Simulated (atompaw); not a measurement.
Plane-wave convergence, PAW (atompaw) potential for rhodium (Rh)

* Element: rhodium (Rh)
* Generator: atompaw 4.2.0.5
* Type: PAW
* Functional: PBE
* Relativity: scalar-relativistic
* Frozen core: [Ar] 3d10
* Valence charge: 17
* Reference configuration: 4s2 4p6 4d7 5s0 5p0 (charge +2)
* Partial waves: 4s (bound): rc 1.05 bohr; 5s (bound, empty): rc 1.65 bohr; 4p (bound): rc 1.30 bohr; 5p (bound, empty): rc 2.10 bohr; 4d (bound): rc 1.25 bohr; 4d channel at 1.15 Ry: rc 2.10 bohr
* Local potential: ultrasoft scheme with l = 3 at -0.5 Ry, radius 1.50 bohr
* Core correction: smooth core density matched at 1.20 bohr
* Augmentation charge: sinc compensation charge, radius 1.70 bohr; PAW radius 2.10 bohr; waves and projectors: custom polynom vanderbiltortho

The pseudo-atom Hamiltonian at the reference potential is diagonalised in spherical Bessel functions j_l(qr) that vanish at 20 bohr, with q² up to the cutoff. All-electron valence levels (Ry): 4s -7.6038, 5s -1.4460, 4p -5.2364, 5p -1.0130, 4d -1.8920.

Question: How do the lowest levels (Ry) of each channel move with the cutoff, and are there ghosts?

Answer:

| cutoff (Ry) | s #1 | s #2 | p #1 | p #2 | p #3 | d #1 | f #1 | Σ f·Δε (mRy) |
| --- | --- | --- | --- | --- | --- | --- | --- | --- |
| 8 | -7.2450 | -1.3658 | -1.0833 | -0.4321 | -0.2342 | -0.5484 | -0.2910 | 35041.4 |
| 12 | -7.3801 | -1.4295 | -2.5035 | -0.9931 | -0.4058 | -0.5499 | -0.2921 | 26239.2 |
| 18 | -7.3907 | -1.4452 | -4.8400 | -1.0126 | -0.4089 | -0.6275 | -0.2930 | 11656.2 |
| 25 | -7.4391 | -1.4457 | -5.1940 | -1.0128 | -0.4090 | -1.5551 | -0.2936 | 2942.4 |
| 35 | -7.5405 | -1.4459 | -5.2348 | -1.0130 | -0.4090 | -1.8555 | -0.2940 | 392.3 |
| 45 | -7.5881 | -1.4460 | -5.2356 | -1.0130 | -0.4090 | -1.8877 | -0.2941 | 66.5 |
| 55 | -7.6009 | -1.4460 | -5.2359 | -1.0130 | -0.4091 | -1.8914 | -0.2942 | 13.0 |
| 70 | -7.6018 | -1.4460 | -5.2363 | -1.0130 | -0.4091 | -1.8916 | -0.2942 | 7.8 |
| 90 | -7.6029 | -1.4460 | -5.2363 | -1.0130 | -0.4091 | -1.8919 | -0.2942 | 2.8 |
| 110 | -7.6036 | -1.4460 | -5.2364 | -1.0130 | -0.4091 | -1.8920 | -0.2942 | 0.5 |
| 140 | -7.6037 | -1.4460 | -5.2364 | -1.0130 | -0.4091 | -1.8920 | -0.2942 | 0.3 |
| 400 | -7.6038 | -1.4460 | -5.2364 | -1.0130 | -0.4091 | -1.8920 | -0.2942 | 0.0 |

Result: no extra level below or beside the all-electron valence levels (s, p, d, f tested); 10 mRy is reached at 60 Ry and 1 mRy at 110 Ry.

The atompaw run behind this took 2.9 s of wall time on one thread (processor not recorded).
